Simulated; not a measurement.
Am17+, configuration [Xe] 4f14 5d10 (the NIST ground configuration). Calculated with a radial shooting solver on a logarithmic mesh with Libxc functionals: Dirac Kohn-Sham, HCTH/407, spin-unpolarised, spherical densities, finite nucleus; Fermi nuclear charge, rms radius 5.9048 fm.

Normalised radial functions P(r) = r R(r) (large component), r in bohr:

| r | 4f7/2 |
|---|---|
| 0.0006898 | 0.0000 |
| 0.0007903 | 0.0000 |
| 0.0009054 | 0.0000 |
| 0.001037 | 0.0000 |
| 0.001179 | 0.0000 |
| 0.001351 | 0.0000 |
| 0.001547 | 0.0000 |
| 0.001773 | 0.0000 |
| 0.002015 | 0.0000 |
| 0.002309 | 0.0000 |
| 0.002645 | 0.0000 |
| 0.00303 | 0.0000 |
| 0.003444 | 0.0000 |
| 0.003946 | 0.0000 |
| 0.004521 | 0.0000 |
| 0.005179 | 0.0000 |
| 0.005886 | 0.0001 |
| 0.006744 | 0.0001 |
| 0.007726 | 0.0002 |
| 0.008852 | 0.0003 |
| 0.01006 | 0.0004 |
| 0.01153 | 0.0007 |
| 0.01321 | 0.0011 |
| 0.01513 | 0.0018 |
| 0.0172 | 0.0029 |
| 0.0197 | 0.0046 |
| 0.02257 | 0.0074 |
| 0.02586 | 0.0118 |
| 0.02939 | 0.0182 |
| 0.03367 | 0.0284 |
| 0.03858 | 0.0438 |
| 0.0442 | 0.0667 |
| 0.05023 | 0.0977 |
| 0.05755 | 0.1442 |
| 0.06593 | 0.2091 |
| 0.07554 | 0.2969 |
| 0.08585 | 0.4045 |
| 0.09836 | 0.5483 |
| 0.1127 | 0.7231 |
| 0.1291 | 0.9250 |
| 0.1467 | 1.1314 |
| 0.1681 | 1.3530 |
| 0.1926 | 1.5557 |
| 0.2207 | 1.7141 |
| 0.2508 | 1.8007 |
| 0.2873 | 1.8090 |
| 0.3292 | 1.7240 |
| 0.3771 | 1.5524 |
| 0.4286 | 1.3299 |
| 0.4911 | 1.0578 |
| 0.5626 | 0.7826 |
| 0.6446 | 0.5345 |
| 0.7326 | 0.3441 |
| 0.8394 | 0.1955 |
| 0.9616 | 0.0992 |
| 1.102 | 0.0442 |
| 1.252 | 0.0180 |
| 1.435 | 0.0059 |
| 1.644 | 0.0016 |
| 1.883 | 0.0004 |
| 2.14 | 0.0001 |
| 2.452 | 0.0000 |

4f7/2: eigenvalue -762.03 eV, 0 radial nodes, <r> = 0.334 bohr, 90 % of the charge inside 0.514 bohr.

The calculation behind this needed 0.15 s of wall time on one thread (processor not recorded).
